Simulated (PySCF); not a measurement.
**Excitation energy of Cf by level of theory**

Cf [Rn] 5f10 7s2 (high-spin determinant) → Cf [Rn] 5f9 7s2 7p1 (high-spin determinant), as a difference of total energies. All numbers are calculated (PySCF 2.14, the spin-free X2C one-electron Hamiltonian (Gaussian nucleus), in cc-pVDZ-X2C (9s8p6d4f1g, 100 functions)). Correlated levels: valence: [Xe] 4f14 5d10 frozen. The calculations carry no spin-orbit coupling.

| method | excitation energy (cm⁻¹) |
| --- | --- |
| UHF | 9981.1 |
| MP2 (valence) | 31958 |
| SCS-MP2 (valence) | 31057 |
| CCSD (valence) | 24571 |
| CCSD(T) (valence) | 25747 |

A first-order spin-orbit estimate (lowest level to lowest level, LS coupling) adds 0.385 eV.

The basis was made for the ground configuration and has no added diffuse functions, so the excitation energy can come out too high.

The coupled-cluster amplitudes are large for the upper state (T1 above 0.03 or a double amplitude above 0.15), so a single reference is strained.

One determinant can mix LS terms or lose the atom's symmetry, so its energy needn't be that of a pure term.
